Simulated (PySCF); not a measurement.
Molfile (atoms numbered from 1):
```
C3H10AlFO
     RDKit          3D

 16 15  0  0  0  0  0  0  0  0999 V2000
    2.0451    0.0674   -1.1691 C   0  0  0  0  0  0  0  0  0  0  0  0
    1.2805   -0.7258    0.4722 Al  0  0  0  0  0  4  0  0  0  0  0  0
   -0.6530   -0.0409    0.3696 O   0  0  0  0  0  0  0  0  0  0  0  0
   -1.7915   -0.8723    0.1474 C   0  0  0  0  0  0  0  0  0  0  0  0
   -0.8944    1.3299    0.3504 C   0  0  0  0  0  0  0  0  0  0  0  0
   -1.2210    1.7284   -0.9009 F   0  0  0  0  0  0  0  0  0  0  0  0
    1.2755    0.6234   -1.7339 H   0  0  0  0  0  0  0  0  0  0  0  0
    2.4446   -0.6965   -1.8570 H   0  0  0  0  0  0  0  0  0  0  0  0
    2.8635    0.7760   -0.9603 H   0  0  0  0  0  0  0  0  0  0  0  0
    0.8860   -2.2822    0.4901 H   0  0  0  0  0  0  0  0  0  0  0  0
    1.6457   -0.0276    1.8731 H   0  0  0  0  0  0  0  0  0  0  0  0
   -2.5219   -0.7194    0.9568 H   0  0  0  0  0  0  0  0  0  0  0  0
   -2.2417   -0.6352   -0.8262 H   0  0  0  0  0  0  0  0  0  0  0  0
   -1.4279   -1.9056    0.1574 H   0  0  0  0  0  0  0  0  0  0  0  0
   -1.7344    1.5698    1.0248 H   0  0  0  0  0  0  0  0  0  0  0  0
    0.0367    1.8194    0.6714 H   0  0  0  0  0  0  0  0  0  0  0  0
  1  2  1  0
  2  3  1  0
  3  4  1  0
  3  5  1  0
  5  6  1  0
  1  7  1  0
  1  8  1  0
  1  9  1  0
  2 10  1  0
  2 11  1  0
  4 12  1  0
  4 13  1  0
  4 14  1  0
  5 15  1  0
  5 16  1  0
M  CHG  2   2  -1   3   1
M  END
```

Geometry: PBE0-D3(BJ)/def2-SVP; GIAO absolute shieldings from PySCF 2.14.0 with density-fitted response routines, gas phase, non-relativistic, averaged over equivalent atoms.

At LDA/pcSseg-1 (159 basis functions, 17 s wall time on 1 thread of an x86-64 server CPU, shared host):
```json
{"atoms": "C5", "σ (ppm)": "67.9"}
{"atoms": "C4", "σ (ppm)": "117.6"}
{"atoms": "C1", "σ (ppm)": "194.0"}
{"atoms": "Al2", "σ (ppm)": "326.7"}
{"atoms": "O3", "σ (ppm)": "258.5"}
{"atoms": "F6", "σ (ppm)": "343.7"}
{"atoms": "H15/H16", "σ (ppm)": "25.25"}
{"atoms": "H10/H11", "σ (ppm)": "25.95"}
{"atoms": "H12/H13/H14", "σ (ppm)": "26.81"}
{"atoms": "H7/H8/H9", "σ (ppm)": "31.28"}
```

Q: What do these become at PBE0/6-311+G(2d,p)?

A: 
```
      atoms  σ at PBE0/6-311+G(2d,p)  change
         C5                     83.7   +15.8
         C4                    127.9   +10.3
         C1                    198.7    +4.7
        Al2                    375.5   +48.8
         O3                    262.6    +4.1
         F6                    357.3   +13.6
    H15/H16                    26.17   +0.92
    H10/H11                    26.89   +0.94
H12/H13/H14                    27.62   +0.81
   H7/H8/H9                    32.08   +0.80
```

The largest change is at Al2 (aluminium bonded to C, O, 2 H). Cost: 230 basis functions, 26 s wall time on 1 thread of an Arm Neoverse V2, shared host. The order of the carbon signals is the same at both levels.
